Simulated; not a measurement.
System: BH, charge 0, multiplicity 1. 
Coordinates optimised at B3LYP-D3(BJ)/def2-TZVP:
```
B
H 1 1.2331
```

Basis-set convergence of Hartree-Fock and MP2 correlation energies (hartree) with the program. Cores are frozen in MP2, double hybrids, RPA and coupled cluster. Open shells: UHF or UKS. Spin-orbit coupling is left out. Non-relativistic.

```csv
basis,functions,E(HF),"E(corr, MP2)"
aug-cc-pVDZ,32,-25.12643,-0.06238
aug-cc-pVTZ,69,-25.13020,-0.07439
aug-cc-pVQZ,126,-25.13136,-0.07864
```

Question: Extrapolate the correlation energy of the two largest sets (X = 3 and 4) as X^-3.

Answer: E(corr) = (64·(-0.07864) - 27·(-0.07439))/37 = -0.0817 Eh, an estimate of the basis-set limit. The largest set recovers 96.2 % of it.
